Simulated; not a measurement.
One start relaxed at several levels (unnamed code in def2-TZVP; PBE unrestricted, r2SCAN unrestricted, B3LYP (VWN5) unrestricted, PBE0 unrestricted): [H6NSi2]+, multiplicity 1.

```xyz
9

Si     1.7062    -0.3728    -0.2636
N      0.3060     0.4025     0.2412
Si    -1.4903     0.1158     0.0730
H      1.4774    -1.5663    -1.1308
H      2.9790     0.1535     0.0445
H      0.4718     1.2074     0.8789
H     -1.7774    -1.0326     1.0466
H     -1.6038    -0.2740    -1.3382
H     -2.0688     1.3666     0.4484
```
Charge +1, spin multiplicity 1.

Bonds are judged by distance (1.2 times the sum of covalent radii, 1.32 for bridging hydrogen, 1.5 where pieces are held stiffly; atoms across a flat four-ring of two O, N, S or halogen bridges, and doubly bridged s-block atoms, are not joined).

```tsv
level	first stationary point	lowering from it (kcal/mol)	final structure	point group	N–Si bonds (Å)	N–H bonds (Å)	Si–H bonds (Å)	lowest mode (cm⁻¹)	rough cost (core-s, shared machine)
PBE	minimum	0.0	same bonds	Cs	1.653 to 1.831	1.027	1.478 to 1.487	133	200
r2SCAN	minimum	0.0	same bonds	Cs	1.640 to 1.816	1.019	1.467 to 1.476	135	300
B3LYP (VWN5)	minimum	0.0	same bonds	Cs	1.641 to 1.825	1.019	1.463 to 1.473	129	300
PBE0	minimum	0.0	same bonds	Cs	1.637 to 1.814	1.018	1.468 to 1.478	135	300
```

No other multiplicity that converged ends lower. At the end point <S²> = 0.00.
